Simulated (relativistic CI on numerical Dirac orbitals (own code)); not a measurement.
## Hyperfine structure of Th LXXIX, mass number 229

Method of calculation: Dirac-Coulomb-Breit CI, orbitals from a KLI potential per configuration, QED by a radiative potential, unscaled Slater integrals (own radial code, finite nucleus).

Configurations in the expansion (outside the closed core [Ne]): 3s2, 3s.3p, 3p2, 3s.3d, 3d2, 3p.3d, 3p.4s, 3d.4s, 3s.4s, 3s.4p, 3s.4d, 3s.4f, 3s.5s, 3s.5p, 4s2, 3s.5d. Levels of other configurations are missing.

Nuclear spin I = 5/2, μ = 0.46 μN, Q = 3.11 b (tables of Stone and Pyykkö). The electronic factors are computed for point nuclear moments, without core polarisation or the Bohr-Weisskopf and QED corrections.

| Level | E (10³ cm⁻¹) | A (GHz) | B (GHz) |
| --- | --- | --- | --- |
| 3s.3p 3P°_1 | 1739.4 | 2103 | -196 |
| 3s.3p 3P°_2 | 9274.4 | 845.8 | 2950 |
| 3s.3p 1P°_1 | 9662.7 | -676.1 | 1660 |
| 3p2 3P_1 | 11268.9 | -171.2 | 1470 |
| 3s.3d 3D_1 | 11481.7 | -727 | 275 |
| 3s.3d 3D_2 | 11672.0 | 671.3 | 1010 |
| 3s.3d 3D_3 | 13132.3 | 537 | 609 |
| 3p.3d 3F°_2 | 13157.5 | 306.2 | 590 |

Levels with J = 0, under 50 % of one LS term, or S terms without an open s electron are left out. Small factors come from cancelling terms and can be off by tens of per cent or more.

At this charge energies of transitions that change n are usually good to better than 1 %, and those within a shell (Δn = 0) to a few per cent.

Give the hyperfine levels of 3s.3p 3P°_1 relative to its centre of gravity.

With K = F(F + 1) − I(I + 1) − J(J + 1), E = AK/2 + B[¾K(K + 1) − I(I + 1)J(J + 1)]/[2I(2I − 1)J(2J − 1)]: F = 3/2: -7499, F = 5/2: -1946, F = 7/2: 5209 GHz.

LS names give the leading component of a level, which can be under half, so a name can repeat, a term be missing and a line seem to break the LS rules.

Cost: the calculation behind this took 0.43 s of wall time on one thread (processor not recorded).
